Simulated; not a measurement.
A set of 12 reactions (substitution), with CCSD(T)/CBS values in kJ/mol:

| reaction | ΔE |
| --- | --- |
| `FCNCF` + `CBN` → `CBNCF` + `NCF` | 1.1 |
| `CS[Si]SC` + `N=C[SeH]` → `C[Se]C=N` + `CS[Si]S` | -37.1 |
| `[AlH2][O]CS` + CH₃SH → `CSCS` + `[OH][AlH2]` | -31.6 |
| `N=CCO` + H₂S → `N=CCS` + H₂O | -26.4 |
| `C[S][Ti]([OH])([Cl])[Cl]` + `CNCN` → `CNCNC` + `[OH][Ti]([SH])([Cl])[Cl]` | 27.4 |
| `CC1=NCCO1` + `[NH2][SnH3]` → `C[NH][SnH3]` + `C1=NCCO1` | 73.1 |
| `C#[C][SnH2][CH3]` + `O[SiH2]F` → `C#CO[SiH2]F` + `[CH3][SnH3]` | 134.1 |
| `C[SiH](O)[SiH3]` + `[CH3][Ge]([OH])([OH])[Cl]` → `C[O][Ge]([CH3])([OH])[Cl]` + `O[SiH2][SiH3]` | 102.0 |
| `B[N](C)[GeH3]` + `OC1=CC1` → `COC1=CC1` + `B[NH][GeH3]` | 8.9 |
| `ClC=C(Cl)Cl` + H–F → `FC=C(Cl)Cl` + HCl | 31.7 |
| `C[O][W](=[S])(=[S])[N](C)C` + `[NH2][Zn][OH]` → `C[O][Zn][NH2]` + `C[N](C)[W]([OH])(=[S])=[S]` | 25.6 |
| `CCBC(=O)O` + `N=C=CO` → `CCN=C=CO` + `BC(=O)O` | 59.8 |

Gas-phase electronic energies from the program, PBE0-D4/def2-TZVP geometries. CCSD(T)/CBS adds triple-zeta CCSD(T) − MP2 to the extrapolated MP2 energy (def2 sets, frozen cores). This one scheme is used for every species. DFT in def2-TZVPP. Elements past krypton have def2 core potentials. For Ge, Se, Sn, Ti, W outer-core shells are correlated without core-valence functions, which leaves a few kJ/mol of doubt a bond. Scalar relativity is left out up to krypton. Each species was taken in one conformer, which may not be the lowest. Close contacts that the SMILES don't draw, and that count in the energies: S···Al 2.54 Å in `[AlH2][O]CS`.

Give the mean, mean absolute and largest difference (level minus CCSD(T)/CBS, kJ/mol) for: ωB97X-V, B2PLYP, PBE, r2SCAN, PBE0, HF/def2-TZVPP, MP2/def2-TZVPP, CCSD/def2-TZVPP, CCSD(T)/def2-TZVPP, HF/def2-QZVPP, MP2/def2-QZVPP, SCS-MP2/def2-QZVPP, HF/CBS(def2), MP2/CBS(def2). (Best estimate.)

The program gave:
```tsv
level	mean	mean absolute	largest
ωB97X-V	-2.9	6.7	-19.6
B2PLYP	-2.7	4.8	-13.3
PBE	-2.6	6.9	-30.5
r2SCAN	-1.1	6.8	-22.9
PBE0	-2.2	6.8	-26.4
HF/def2-TZVPP	-7.5	11.6	-28.3
MP2/def2-TZVPP	1.0	3.1	7.5
CCSD/def2-TZVPP	-2.0	4.1	-10.8
CCSD(T)/def2-TZVPP	-0.9	3.0	-7.1
HF/def2-QZVPP	-7.7	11.6	-28.3
MP2/def2-QZVPP	1.4	4.5	11.6
SCS-MP2/def2-QZVPP	-1.0	2.3	-5.6
HF/CBS(def2)	-7.7	11.5	-28.3
MP2/CBS(def2)	1.8	5.5	14.7
```

The largest T1 diagnostic in the set is 0.026, for `[OH][Ti]([SH])([Cl])[Cl]` (customary mark 0.02).

CCSD(T)/CBS is a level of theory with its own doubt, and the functionals carry their triple-zeta basis error, so these figures describe this set and don't rank the functionals.

Wall times of runs on species here (2 to 17 atoms): PBE0-D4/def2-TZVPP single point (48 runs), 0.15 to 11 s each on 2 to 4 threads, plus one NVIDIA H100 GPU for 4 of the runs; CCSD(T)/def2-QZVPP single point (7 runs), 0.75 to 30 s each on 2 to 4 threads, plus one NVIDIA H100 GPU for one of the runs; PBE0-D4/def2-TZVP relaxation (48 runs), 0.6 s to 2.6 min each on 2 to 4 threads, plus one NVIDIA H100 GPU for 5 of the runs; PBE0-D4/def2-TZVP vibrational analysis (37 runs), 0.8 s to 4.3 min each on 2 to 4 threads, plus one NVIDIA H100 GPU for 2 of the runs. They ran on various AMD EPYC, Arm Neoverse and Intel Xeon processors (where recorded). Some hosts and some GPUs were shared, so the times are rough. The program was a development build.
